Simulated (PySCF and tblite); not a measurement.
Results of a calculation; reference values are marked as such.
System: 5-bromo-2-thiophenecarboxylic acid, C₅H₃BrO₂S, numbered as in [O:1]=[C:2]([OH:3])[c:4]1[cH:5][cH:6][c:7]([Br:8])[s:9]1.

Geometries: GFN2-xTB; energies: PBE0/pcSseg-1 + D3(BJ), IEF-PCM chloroform; zero-point and thermal terms from GFN2-xTB harmonic modes (soft modes blended into free rotors). Rates follow Eyring's equation with the number of equivalent paths and no tunnelling. Programs: tblite and PySCF.

Spin–orbit effects of heavy atoms on shieldings are missing.

Question: Estimate the barrier and the room-temperature rate of the rotation about the C2–O3 bond (torsion O1–C2–O3–H from 0° to 180°, rising).

Answer: The electronic barrier is 10.9 kcal/mol and ΔG‡(298 K) 9.9 kcal/mol, over a C1 saddle with an imaginary mode of 553i cm⁻¹ (GFN2-xTB). With 2 equivalent paths, k is 7.1×10⁵ s⁻¹, a mean lifetime of the start of 1.4 µs against this motion. The end lies 5.9 kcal/mol above the start in free energy.

Time and hardware: the run behind this (12 atoms in its input) needed 80 s of wall time on one thread of Intel Xeon 6975P-C, with a peak memory of 1.1 GiB. The host was shared with other jobs, which can slow a run.
